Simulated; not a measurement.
Kinetic energies: the exact non-interacting value of the Kohn-Sham orbitals and orbital-free approximations, as 100 (|E| - |E exact|)/|E exact|, negative where the magnitude is too small. Species: Rf2+ [Rn] 5f14 7s2; Yb [Xe] 4f14 6s2; Ca+ [Ar] 4s1; As4+ [Ar] 3d10 4s1. Method: non-relativistic Kohn-Sham, PBE, spin-polarised, spherical densities, point nucleus; computed with a radial shooting solver on a logarithmic mesh with Libxc functionals. Every spin shell is full or empty, so the densities are truly spherical. Functionals are evaluated on that one density, not self-consistently.

functional	Rf2+	Yb	Ca+	As4+
exact (hartree)	34334.7	13391.6	676.466	2230.34
Thomas-Fermi	-4.23	-4.89	-6.94	-6.10
von Weizsacker	-67.60	-62.92	-43.31	-52.11
TF + vW	+28.17	+32.19	+49.75	+41.78
TF + vW/9	-0.63	-0.77	-0.64	-0.78
TF + vW/5	+2.25	+2.53	+4.40	+3.48
LC94	+0.04	-0.05	+0.09	-0.02
APBEK	+0.06	-0.02	+0.20	+0.06
revAPBEK	+0.18	+0.13	+0.52	+0.29
Perdew 92	-0.62	-0.76	-0.63	-0.77
Thakkar	-0.84	-0.81	-0.20	-0.51
Pearson	-0.75	-0.94	-1.40	-1.18
LKT	+14.43	+16.70	+27.96	+22.62
PG1	+11.22	+13.02	+22.46	+17.91
DePristo-Kress	-0.19	-0.26	+0.02	-0.13
Ernzerhof	-0.45	-0.54	-0.11	-0.41

Time and hardware: 4 timed runs behind this needed 0.21 to 0.52 s of wall time each, on one thread (processor not recorded).
